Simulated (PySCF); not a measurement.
CH6CuNO: core ionisation energies

Compound: Cu(NH3)(OMe), CH6CuNO (singlet state).
Bonds: Cu1–N2, Cu1–O6, O6–C7. Hydrogens: H3, H4, H5 on N2; H8, H9, H10 on C7.

Theory: delta-SCF UKS SCAN, pcX-2 on the ionised atom (unc-x2c-TZVPall on a metal), pcseg-1 elsewhere, spin-free X2C (PySCF 2.14.0). Vertical ΔSCF values, vacuum level as zero.

Problem. Give the core binding energies atom by atom.

Solution. 
```
atom(s)   bonded to     level  binding energy (eV)  2p1/2 (eV)  count
     C7   O and 3 H      C 1s               290.57           –      1
     N2  3 H and Cu      N 1s               407.84           –      1
     O6    C and Cu      O 1s               535.18           –      1
    Cu1     O and N  Cu 2p3/2               937.66      958.32      1
```

Problem. What is the longest wavelength that can ionise C 1s of C7 vertically?

Solution. λ = hc/E = 12398.42 eV Å / 290.57 eV = 42.669 Å.

Spin–orbit coupling isn't in the SCF: each 2p doublet comes from a relaxed spin-free hole plus a matrix of the shell (mean-field spin–orbit coupling and the ground-state 2p splitting), with 2p3/2 averaged over its two sublevels. 2p1/2 minus 2p3/2 (ligand field included): Cu 20.66 eV. Satellites of the metal's 2p lines aren't described. Isolated species at its PBE0-D3(BJ)/def2-SVP geometry, gas phase. Metal 2p energies of this one-determinant scheme are less reliable than its 1s energies.

Cost: the PySCF run behind this (10 atoms in its input) needed 69 s of wall time on one thread of Intel Xeon at 2.5 GHz, with a peak memory of 0.5 GiB. The host was shared with other jobs.
